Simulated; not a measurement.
The numbers below are computed, except where a source is named.
Species: Sc3+. Configuration: [Ar]. Level of theory: non-relativistic Kohn-Sham, r2SCAN, spin-polarised, spherical densities, point nucleus; meta-GGA in the generalised Kohn-Sham scheme (a radial shooting solver on a logarithmic mesh with Libxc functionals).

Radial electron density D(r) = 4 pi r^2 rho(r):

| r (bohr) | D(r) (e/bohr) |
|---|---|
| 0.007978 | 3.538 |
| 0.01014 | 5.222 |
| 0.01289 | 7.521 |
| 0.01652 | 10.61 |
| 0.021 | 14.23 |
| 0.0267 | 18.15 |
| 0.03394 | 21.77 |
| 0.04315 | 24.21 |
| 0.05485 | 24.64 |
| 0.07029 | 22.82 |
| 0.08936 | 19.97 |
| 0.1136 | 18.30 |
| 0.1444 | 19.69 |
| 0.1836 | 23.56 |
| 0.2352 | 26.31 |
| 0.2991 | 23.82 |
| 0.3802 | 16.48 |
| 0.4833 | 9.213 |
| 0.6144 | 6.676 |
| 0.7873 | 8.080 |
| 1.001 | 8.563 |
| 1.272 | 6.176 |
| 1.617 | 2.883 |
| 2.056 | 0.8255 |
| 2.635 | 0.1236 |
| 3.35 | 0.009720 |
| 4.258 | 0.0003260 |

D(r) has 3 maxima, at r = 0.0510, 0.241, 0.924 bohr, and minima at 0.116, 0.614 bohr, inside which lie 2.15, 10.36 electrons.

Run time: the calculation behind this took 0.15 s of wall time on one thread (processor not recorded).
